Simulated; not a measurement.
Program: an electronic-structure code.

Input:

```yaml
crystal:
  periodic: [false, false, false]
  atoms:
    - { symbol: Ge, position_ang: [0.806084, -0.146475, -0.201881] }
    - { symbol: H, position_ang: [1.143653, 0.009375, 1.271543] }
    - { symbol: F, position_ang: [1.891297, 0.721701, -1.216073] }
    - { symbol: F, position_ang: [-0.773544, 0.436872, -0.581477] }
    - { symbol: F, position_ang: [0.852082, -1.785007, -0.723675] }
    - { symbol: Si, position_ang: [-3.237049, 0.155357, 1.4695] }
    - { symbol: H, position_ang: [-3.585212, -0.581852, 0.224973] }
    - { symbol: H, position_ang: [-4.3233, -0.025886, 2.475446] }
    - { symbol: H, position_ang: [-3.067143, 1.606537, 1.185021] }
    - { symbol: H, position_ang: [-1.970066, -0.390624, 2.039824] }
magnetization:
  spin_polarized: true
  initial_magnetization: 1
basis:
  gaussian: { orbitals: def2-SVP }
hamiltonian:
  xc: b3lyp
neb:
  order_check: false
  images: 8
  f_tol: 0.05
  max_iterations: 8
  climbing: false
  final_atoms:
    - { symbol: Ge, position_ang: [-0.6162999, -0.30464767, -0.56088099] }
    - { symbol: H, position_ang: [0.27073594, 0.68435763, 2.68615842] }
    - { symbol: F, position_ang: [0.79284818, 0.01328909, 0.40474262] }
    - { symbol: F, position_ang: [-0.46018328, 0.75808964, -1.91979149] }
    - { symbol: F, position_ang: [-0.35246868, -1.89117653, -1.20420268] }
    - { symbol: Si, position_ang: [-2.67614752, -0.06576996, 0.63540511] }
    - { symbol: H, position_ang: [-3.77258765, -0.36166292, -0.3225425] }
    - { symbol: H, position_ang: [-2.64890487, -1.04194481, 1.75415768] }
    - { symbol: H, position_ang: [-2.7405144, 1.33460683, 1.12511727] }
    - { symbol: H, position_ang: [-0.05967581, 0.87485669, 3.34503756] }
  initial_path:
    images:
      - { positions_ang: [[0.806084, -0.146475, -0.201881], [1.143653, 0.009375, 1.271543], [1.891297, 0.721701, -1.216073], [-0.773544, 0.436872, -0.581477], [0.852082, -1.785007, -0.723675], [-3.237049, 0.155357, 1.4695], [-3.585212, -0.581852, 0.224973], [-4.3233, -0.025886, 2.475446], [-3.067143, 1.606537, 1.185021], [-1.970066, -0.390624, 2.039824]] }
      - { positions_ang: [[0.62725707, -0.11172635, -0.1563735], [0.88860687, 0.02264527, 1.41163847], [1.82361522, 0.56780462, -1.06869001], [-0.78381913, 0.63845571, -0.58574879], [0.49462513, -1.69850187, -0.67732883], [-3.06817441, 0.11597853, 1.32521667], [-3.50883793, -0.66929557, 0.17974837], [-3.92304062, -0.11307736, 2.41971014], [-3.06471509, 1.54070045, 1.07110463], [-1.74871512, -0.29298542, 2.02392385]] }
      - { positions_ang: [[0.44843014, -0.0769777, -0.110866], [0.63356075, 0.03591554, 1.55173394], [1.75593345, 0.41390824, -0.92130701], [-0.79409427, 0.84003942, -0.59002057], [0.13716827, -1.61199675, -0.63098266], [-2.89929982, 0.07660007, 1.18093333], [-3.43246385, -0.75673914, 0.13452375], [-3.52278125, -0.20026872, 2.36397427], [-3.06228718, 1.47486389, 0.95718827], [-1.52736424, -0.19534683, 2.00802369]] }
      - { positions_ang: [[0.26960322, -0.04222905, -0.0653585], [0.37851462, 0.0491858, 1.6918294], [1.68825167, 0.26001185, -0.77392402], [-0.8043694, 1.04162313, -0.59429236], [-0.2202886, -1.52549162, -0.58463649], [-2.73042523, 0.0372216, 1.03665], [-3.35608978, -0.84418272, 0.08929912], [-3.12252187, -0.28746008, 2.30823841], [-3.05985927, 1.40902734, 0.8432719], [-1.30601336, -0.09770825, 1.99212354]] }
      - { positions_ang: [[0.09077629, -0.00748041, -0.019851], [0.1234685, 0.06245607, 1.83192487], [1.6205699, 0.10611547, -0.62654103], [-0.81464454, 1.24320684, -0.59856414], [-0.57774546, -1.4389865, -0.53829032], [-2.56155064, -0.00215687, 0.89236667], [-3.27971571, -0.93162629, 0.04407449], [-2.72226249, -0.37465144, 2.25250255], [-3.05743137, 1.34319079, 0.72935553], [-1.08466247, -6.967e-05, 1.97622338]] }
      - { positions_ang: [[-0.06726637, -0.02505515, -0.05973989], [0.02647772, 0.13745414, 1.98910436], [1.49852003, 0.02740304, -0.4464504], [-0.77982668, 1.27889769, -0.74726575], [-0.71158443, -1.45078311, -0.59168229], [-2.49922826, -0.02672653, 0.79968946], [-3.30053523, -0.90716084, -0.01676057], [-2.53621859, -0.48754687, 2.1723594], [-3.0211393, 1.31297633, 0.72269956], [-0.8723969, 0.1405393, 2.12124711]] }
      - { positions_ang: [[-0.20452475, -0.09495328, -0.18502517], [0.08754227, 0.27418001, 2.16336788], [1.32210207, 0.02387455, -0.23365215], [-0.69991583, 1.14869568, -1.04039718], [-0.62180549, -1.56088147, -0.74481239], [-2.54345807, -0.03648739, 0.75861837], [-3.41854833, -0.77078636, -0.09320605], [-2.56439016, -0.62614635, 2.06780897], [-2.95098308, 1.31838395, 0.82330399], [-0.66921663, 0.32411865, 2.42719473]] }
      - { positions_ang: [[-0.34178313, -0.16485141, -0.31031044], [0.14860683, 0.41090589, 2.33763139], [1.1456841, 0.02034606, -0.02085389], [-0.62000498, 1.01849366, -1.33352862], [-0.53202655, -1.67097982, -0.89794249], [-2.58768789, -0.04624824, 0.71754729], [-3.53656144, -0.63441188, -0.16965153], [-2.59256173, -0.76474584, 1.96325854], [-2.88082685, 1.32379158, 0.92390841], [-0.46603636, 0.507698, 2.73314234]] }
      - { positions_ang: [[-0.47904152, -0.23474954, -0.43559572], [0.20967138, 0.54763176, 2.51189491], [0.96926614, 0.01681758, 0.19194436], [-0.54009413, 0.88829165, -1.62666005], [-0.44224762, -1.78107818, -1.05107258], [-2.6319177, -0.0560091, 0.6764762], [-3.65457454, -0.4980374, -0.24609702], [-2.6207333, -0.90334532, 1.85870811], [-2.81067063, 1.32919921, 1.02451284], [-0.26285608, 0.69127735, 3.03908995]] }
      - { positions_ang: [[-0.6162999, -0.30464767, -0.56088099], [0.27073594, 0.68435763, 2.68615842], [0.79284818, 0.01328909, 0.40474262], [-0.46018328, 0.75808964, -1.91979149], [-0.35246868, -1.89117653, -1.20420268], [-2.67614752, -0.06576996, 0.63540511], [-3.77258765, -0.36166292, -0.3225425], [-2.64890487, -1.04194481, 1.75415768], [-2.7405144, 1.33460683, 1.12511727], [-0.05967581, 0.87485669, 3.34503756]] }
```

Run as:

```bash
$ dft run input.yaml --threads 4 --pin off --max-ram 5120MiB --backend cpu --events-out ev --progress --plain --runs-dir out
```

Problem. Does this input run?

Solution. The input was rejected before any iteration.

```
Error: a molecule whose nuclei and cores have a total charge of 78 cannot have a net charge of 0 together with 1 unpaired electrons
```

The B3LYP/def2-SVP path search behind this (10 atoms in its input) lasted 0.02 s of wall time on 4 threads of AMD EPYC 9R45 (Zen 5), with a peak memory of 0.052 GiB. The host was shared, and the program was a development build.
